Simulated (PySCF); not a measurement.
Al(H)(Cl)2(HOMe) (CH5AlCl2O), SMILES OC.[Cl][AlH][Cl] (of its parts, which are bonded in the computed structure), neutral, multiplicity 1. Atoms are numbered in the order given.

```xyz
10

Al     0.5510    -0.5801    -0.1137
H      1.5154    -1.4218    -1.0211
Cl     1.3618     0.4545     1.5902
Cl    -1.4518    -1.2909     0.1341
C     -0.9238     1.3751    -1.9184
O      0.2018     1.1042    -1.0581
H     -1.8614     1.3430    -1.3465
H     -0.9360     0.5871    -2.6806
H     -0.7799     2.3516    -2.4002
H      0.3567     1.8155    -0.4114
```

Geometry: B3LYP-D3(BJ)/def2-SVP. The structure was generated by enumeration; whether it is a known compound was not checked.

All values below come from PBE0/def2-TZVP (PySCF).

ESP charges are fitted to the potential on shells at 1.4 to 2.0 van der Waals radii. Atomic charges (e):

```
atom  ESP fit  Löwdin
----  -------  ------
Al1      0.58   -0.76
H2      -0.20     [?]
Cl3     -0.33    0.20
Cl4     -0.31    0.22
C5      -0.22     [?]
O6      -0.39     [?]
H7       0.13    0.12
H8       0.18    0.13
H9       0.15    0.12
H10      0.42    0.22
```

**Question.** What belongs in the gaps? (The exact figures need the calculation; the answer reports its results.)

**Answer.** 
- H2, Löwdin: -0.12
- C5, Löwdin: -0.31
- O6, Löwdin: 0.17
